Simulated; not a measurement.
## Nudged elastic band run: AlAsBFH₆Si

Input file:

```yaml
crystal:
  periodic: [false, false, false]
  atoms:
    - { symbol: F, position_ang: [-1.694512, -1.955729, 0.33545] }
    - { symbol: B, position_ang: [-0.778028, -0.997792, 0.463312] }
    - { symbol: Si, position_ang: [1.136659, -1.556217, 0.950566] }
    - { symbol: Al, position_ang: [-1.253811, 1.069796, 0.055326] }
    - { symbol: As, position_ang: [-0.816638, 1.993146, -2.16242] }
    - { symbol: H, position_ang: [1.792717, -0.461637, 1.738879] }
    - { symbol: H, position_ang: [1.911782, -1.688886, -0.328788] }
    - { symbol: H, position_ang: [1.255006, -2.839469, 1.712418] }
    - { symbol: H, position_ang: [-1.872276, 2.057621, 1.14614] }
    - { symbol: H, position_ang: [-0.059089, 3.171917, -1.558714] }
    - { symbol: H, position_ang: [0.443589, 1.150049, -2.331568] }
basis:
  gaussian: { orbitals: def2-SVP }
hamiltonian:
  xc: pbe0
  dispersion: d4
neb:
  order_check: false
  images: 9
  f_tol: 0.05
  max_iterations: 52
  initial_path: idpp
  final_atoms:
    - { symbol: F, position_ang: [-1.66745625, -1.81506802, 0.24943968] }
    - { symbol: B, position_ang: [-0.68657892, -0.94170973, 0.46747006] }
    - { symbol: Si, position_ang: [1.15146207, -1.65125649, 1.04010535] }
    - { symbol: Al, position_ang: [-0.9930052, 1.17192805, 0.1296947] }
    - { symbol: As, position_ang: [0.20297396, 2.24619587, -1.70633435] }
    - { symbol: H, position_ang: [1.71621781, -0.74946354, 2.09799526] }
    - { symbol: H, position_ang: [2.06461644, -1.53955177, -0.14702645] }
    - { symbol: H, position_ang: [1.18166936, -3.06294825, 1.53757957] }
    - { symbol: H, position_ang: [-1.78000412, 2.12555325, 1.13992907] }
    - { symbol: H, position_ang: [-1.02754385, 3.05068855, -2.11200487] }
    - { symbol: H, position_ang: [-0.09695231, 1.10843107, -2.67624703] }
```

Run as:

```bash
$ dft run input.yaml --threads 2 --pin off --max-ram 3072MiB --backend cpu --events-out ev --progress --plain --runs-dir out
```

Output, in part (warnings, iteration lines, the closing report on the highest movable image, with atoms numbered from 0):

```
NEB end point (image 0): max|allowed force component| = 1.182e-2 eV/Å (the criterion of neb.relax_end_points is 1.000e-2)
NEB end point (image 10): max|allowed force component| = 6.825e-3 eV/Å (the criterion of neb.relax_end_points is 1.000e-2)
NEB iter   1: max|band force component| = 1.183e0 eV/Å  barrier→ = 0.8479 eV  barrier← = 0.8535 eV  Δτ_max = 0.2000 Å  (293 SCF iters)
NEB iter   2: max|band force component| = 3.751e-1 eV/Å  barrier→ = 0.5503 eV  barrier← = 0.5559 eV  CI = image 5  Δτ_max = 0.0739 Å  (269 SCF iters)
NEB iter   3: max|band force component| = 4.025e-1 eV/Å  barrier→ = 0.5425 eV  barrier← = 0.5481 eV  CI = image 5  Δτ_max = 0.0372 Å  (269 SCF iters)
NEB iter   4: max|band force component| = 1.728e-1 eV/Å  barrier→ = 0.5417 eV  barrier← = 0.5472 eV  CI = image 5  Δτ_max = 0.0347 Å  (266 SCF iters)
NEB iter   5: max|band force component| = 5.659e-2 eV/Å  barrier→ = 0.5406 eV  barrier← = 0.5462 eV  CI = image 5  Δτ_max = 0.0472 Å  (269 SCF iters)
NEB iter   6: max|band force component| = 5.527e-2 eV/Å  barrier→ = 0.5392 eV  barrier← = 0.5448 eV  CI = image 5  Δτ_max = 0.0527 Å  (269 SCF iters)
NEB iter   7: max|band force component| = 4.685e-2 eV/Å  barrier→ = 0.5373 eV  barrier← = 0.5428 eV  CI = image 5  Δτ_max = 0.0520 Å  (256 SCF iters)
NEB iter   8: max|band force component| = 1.278e-1 eV/Å  barrier→ = 0.5349 eV  barrier← = 0.5404 eV  CI = image 5  Δτ_max = 0.0742 Å  (31 SCF iters)
NEB iter   9: max|band force component| = 8.499e-2 eV/Å  barrier→ = 0.5323 eV  barrier← = 0.5379 eV  CI = image 5  Δτ_max = 0.1052 Å  (261 SCF iters)
NEB iter  10: max|band force component| = 5.618e-2 eV/Å  barrier→ = 0.5290 eV  barrier← = 0.5346 eV  CI = image 5  Δτ_max = 0.1104 Å  (270 SCF iters)
NEB iter  11: max|band force component| = 7.403e-2 eV/Å  barrier→ = 0.5238 eV  barrier← = 0.5294 eV  CI = image 5  Δτ_max = 0.0558 Å  (272 SCF iters)
NEB iter  12: max|band force component| = 8.821e-2 eV/Å  barrier→ = 0.5208 eV  barrier← = 0.5264 eV  CI = image 5  Δτ_max = 0.0278 Å  (268 SCF iters)
NEB iter  13: max|band force component| = 1.085e-1 eV/Å  barrier→ = 0.5189 eV  barrier← = 0.5245 eV  CI = image 5  Δτ_max = 0.0139 Å  (268 SCF iters)
NEB iter  14: max|band force component| = 3.716e-2 eV/Å  barrier→ = 0.5181 eV  barrier← = 0.5237 eV  CI = image 5  Δτ_max = 0.0278 Å  (258 SCF iters)
NEB iter  15: max|band force component| = 5.904e-2 eV/Å  barrier→ = 0.5163 eV  barrier← = 0.5219 eV  CI = image 5  Δτ_max = 0.0558 Å  (30 SCF iters)
NEB iter  16: max|band force component| = 6.430e-2 eV/Å  barrier→ = 0.5128 eV  barrier← = 0.5184 eV  CI = image 5  Δτ_max = 0.0556 Å  (265 SCF iters)
NEB iter  17: max|band force component| = 7.025e-2 eV/Å  barrier→ = 0.5094 eV  barrier← = 0.5149 eV  CI = image 5  Δτ_max = 0.0557 Å  (259 SCF iters)
NEB iter  18: max|band force component| = 7.632e-2 eV/Å  barrier→ = 0.5060 eV  barrier← = 0.5115 eV  CI = image 5  Δτ_max = 0.0557 Å  (262 SCF iters)
NEB iter  19: max|band force component| = 8.070e-2 eV/Å  barrier→ = 0.5027 eV  barrier← = 0.5083 eV  CI = image 5  Δτ_max = 0.0558 Å  (261 SCF iters)
NEB iter  20: max|band force component| = 8.903e-2 eV/Å  barrier→ = 0.4995 eV  barrier← = 0.5051 eV  CI = image 5  Δτ_max = 0.0560 Å  (265 SCF iters)
NEB iter  21: max|band force component| = 1.017e-1 eV/Å  barrier→ = 0.4964 eV  barrier← = 0.5020 eV  CI = image 5  Δτ_max = 0.0278 Å  (270 SCF iters)
NEB iter  22: max|band force component| = 9.187e-2 eV/Å  barrier→ = 0.4949 eV  barrier← = 0.5004 eV  CI = image 5  Δτ_max = 0.0278 Å  (255 SCF iters)
NEB iter  23: max|band force component| = 9.605e-2 eV/Å  barrier→ = 0.4936 eV  barrier← = 0.4992 eV  CI = image 5  Δτ_max = 0.0139 Å  (259 SCF iters)
NEB iter  24: max|band force component| = 8.221e-2 eV/Å  barrier→ = 0.4928 eV  barrier← = 0.4984 eV  CI = image 5  Δτ_max = 0.0139 Å  (257 SCF iters)
NEB iter  25: max|band force component| = 7.801e-2 eV/Å  barrier→ = 0.4922 eV  barrier← = 0.4978 eV  CI = image 5  Δτ_max = 0.0278 Å  (221 SCF iters)
NEB iter  26: max|band force component| = 7.174e-2 eV/Å  barrier→ = 0.4909 eV  barrier← = 0.4965 eV  CI = image 5  Δτ_max = 0.0556 Å  (247 SCF iters)
NEB iter  27: max|band force component| = 5.914e-2 eV/Å  barrier→ = 0.4887 eV  barrier← = 0.4943 eV  CI = image 5  Δτ_max = 0.1109 Å  (263 SCF iters)
NEB iter  28: max|band force component| = 2.409e-2 eV/Å  barrier→ = 0.4863 eV  barrier← = 0.4919 eV  CI = image 5  Δτ_max = 0.0000 Å  (506 SCF iters)
Total energy: -78774.66444702 eV, -2894.9155230428 hartree
Atom 0 at    -1.880688    -1.718279     1.222193 Å, force     0.002270     0.000902     0.004501 eV/Å
Atom 1 at    -0.915640    -0.907852     0.800973 Å, force     0.009717     0.013338     0.013101 eV/Å
Atom 2 at     1.018853    -1.575917     0.754269 Å, force    -0.001153    -0.005094    -0.006731 eV/Å
Atom 3 at    -1.391552     1.115136     0.213004 Å, force    -0.005502    -0.006428    -0.014132 eV/Å
Atom 4 at    -0.021500     1.794730    -1.516910 Å, force    -0.001410    -0.001066     0.002761 eV/Å
Atom 5 at     1.769780    -0.842189     1.826736 Å, force     0.000937    -0.002370    -0.000977 eV/Å
Atom 6 at     1.643615    -1.189124    -0.552565 Å, force    -0.002504    -0.001735     0.000723 eV/Å
Atom 7 at     1.204159    -3.046764     0.963452 Å, force    -0.003012    -0.001634    -0.002191 eV/Å
Atom 8 at    -2.464375     2.200553     0.648861 Å, force    -0.003208    -0.001569    -0.002865 eV/Å
Atom 9 at    -0.002446     3.104745    -2.237021 Å, force     0.000391     0.001378     0.001807 eV/Å
Atom 10 at     1.105193     1.007761    -2.102391 Å, force     0.003474     0.004279     0.004003 eV/Å
Dipole moment:     0.051663     0.059141    -0.058696 e Å
```

The run converged. The band force fell under the threshold earlier too, but the program's further tests of the path sent the band on. A vibrational analysis at the climbing image gives one clearly imaginary mode, 369i cm⁻¹: a first-order saddle point.

Final band (atoms are numbered from 1 in the order of the input):

```csv
image,path coordinate (Å),energy (kcal/mol),height of As5 over the plane of its neighbours (Å)
0,0.00,0.0,0.95
1,0.61,0.0,0.95
2,1.22,0.2,0.95
3,1.83,0.5,0.93
4,2.44,3.9,0.67
5,3.05,11.2,0.03
6,3.66,3.8,-0.63
7,4.26,0.5,-0.91
8,4.87,0.1,-0.92
9,5.47,-0.1,-0.93
10,6.08,-0.1,-0.93
```

Run time: 10 min on 2 threads of Intel(R) Xeon(R) 6975P-C (Granite Rapids), on a shared host, peak memory 0.36 GiB.
